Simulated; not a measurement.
**Question.** Predict a relaxed structure of In(NH3)Me3 (C3H12InN), charge 0, singlet, at PBE0-D4/def2-SVP.

**Answer.** 
Cartesian coordinates in Å:
```
C -1.856 -0.515 1.215
C 1.840 0.199 1.330
C 0.341 -1.493 -1.685
In 0.072 -0.401 0.191
N -0.316 1.764 -0.839
H 0.510 2.094 -1.337
H -0.556 2.471 -0.145
H -1.082 1.724 -1.511
H -1.939 -1.461 1.774
H -2.697 -0.481 0.504
H -1.980 0.305 1.940
H 2.215 -0.646 1.929
H 1.612 1.020 2.028
H 2.659 0.521 0.668
H 1.191 -1.099 -2.264
H -0.561 -1.445 -2.315
H 0.545 -2.557 -1.485
```
 This is one stationary point.

In the def2 sets In takes a core potential; there is no spin–orbit coupling.

The PBE0-D4/def2-SVP relaxation behind this (17 atoms in its input) took 14 s of wall time on 4 threads of Arm Neoverse V2. The host was shared, so the time is rough. The program was a development build.
